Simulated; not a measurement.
C₈H₁₄O₆V⁺, that is cis-V(MeOH)2(malonaldehydate)2 with one electron fewer. The state is a triplet with charge 1. Geometry PBE-D4/def2-SVP; atoms count from 1.

| atom | x (Å) | y (Å) | z (Å) |
| --- | --- | --- | --- |
| V1 | 0.093 | -0.074 | -0.103 |
| O2 | 0.917 | 0.671 | -1.902 |
| C3 | 0.406 | 1.774 | -2.679 |
| H4 | 1.101 | -0.091 | -2.488 |
| H5 | 1.128 | 2.038 | -3.476 |
| H6 | 0.297 | 2.627 | -1.987 |
| H7 | -0.579 | 1.520 | -3.122 |
| O8 | -0.728 | 1.843 | 0.257 |
| C9 | -0.578 | 2.556 | 1.509 |
| H10 | -1.646 | 1.928 | -0.070 |
| H11 | -0.828 | 3.625 | 1.361 |
| H12 | 0.483 | 2.454 | 1.796 |
| H13 | -1.219 | 2.110 | 2.295 |
| O14 | 0.994 | -1.693 | -0.603 |
| C15 | 2.002 | -2.246 | -0.010 |
| C16 | 2.764 | -1.655 | 1.007 |
| C17 | 2.550 | -0.328 | 1.426 |
| O18 | 1.621 | 0.442 | 0.982 |
| H19 | 2.280 | -3.253 | -0.386 |
| H20 | 3.612 | -2.214 | 1.426 |
| H21 | 3.244 | 0.124 | 2.166 |
| O22 | -1.527 | -0.439 | -1.143 |
| C23 | -2.465 | -1.278 | -0.865 |
| C24 | -2.625 | -1.915 | 0.377 |
| C25 | -1.797 | -1.613 | 1.471 |
| O26 | -0.786 | -0.813 | 1.438 |
| H27 | -3.211 | -1.458 | -1.669 |
| H28 | -3.477 | -2.592 | 0.525 |
| H29 | -2.026 | -2.049 | 2.466 |

Single mean-field runs in def2-TZVP are fitted with def2-universal-jkfit. The name describes the quartet; other states may take another shape.

Problem. Estimate the Mulliken populations from the PBE0/def2-TZVP orbitals of the program.

Solution. 
| atom | charge (e) | spin (α − β) | d electrons |
| --- | --- | --- | --- |
| V1 | 0.75 | 2.11 | 3.29 |
| O2 | -0.37 | -0.02 | – |
| C3 | -0.23 | 0.00 | – |
| H4 | 0.37 | 0.00 | – |
| H5 | 0.17 | 0.00 | – |
| H6 | 0.16 | 0.00 | – |
| H7 | 0.16 | 0.00 | – |
| O8 | -0.41 | -0.02 | – |
| C9 | -0.21 | 0.00 | – |
| H10 | 0.36 | 0.00 | – |
| H11 | 0.17 | 0.00 | – |
| H12 | 0.17 | 0.00 | – |
| H13 | 0.16 | 0.00 | – |
| O14 | -0.40 | -0.04 | – |
| C15 | 0.20 | 0.04 | – |
| C16 | -0.25 | -0.02 | – |
| C17 | 0.21 | 0.04 | – |
| O18 | -0.38 | -0.05 | – |
| H19 | 0.17 | 0.00 | – |
| H20 | 0.17 | 0.00 | – |
| H21 | 0.16 | 0.00 | – |
| O22 | -0.40 | -0.04 | – |
| C23 | 0.20 | 0.04 | – |
| C24 | -0.25 | -0.02 | – |
| C25 | 0.19 | 0.04 | – |
| O26 | -0.36 | -0.05 | – |
| H27 | 0.16 | 0.00 | – |
| H28 | 0.17 | 0.00 | – |
| H29 | 0.17 | 0.00 | – |
Mulliken values depend strongly on the basis.

Problem. Where does the spin sit?

Solution. Summed by element: V 2.11, O -0.22, C 0.12, H -0.01, of 2 unpaired in all. Largest on single atoms: V1 2.11, O26 -0.05, O18 -0.05.

Problem. And the Mayer bond orders between heavy atoms (over 0.3)?

Solution. V1–O2 0.42 (2.11 Å); V1–O8 0.39 (2.12 Å); V1–O14 0.69 (1.92 Å); V1–O18 0.64 (1.94 Å); V1–O22 0.63 (1.96 Å); V1–O26 0.70 (1.92 Å); O2–C3 0.90 (1.44 Å); O8–C9 0.87 (1.45 Å); O14–C15 1.34 (1.29 Å); C15–C16 1.42 (1.40 Å); C16–C17 1.40 (1.41 Å); C17–O18 1.42 (1.29 Å); O22–C23 1.39 (1.29 Å); C23–C24 1.41 (1.41 Å); C24–C25 1.40 (1.40 Å); C25–O26 1.38 (1.29 Å).
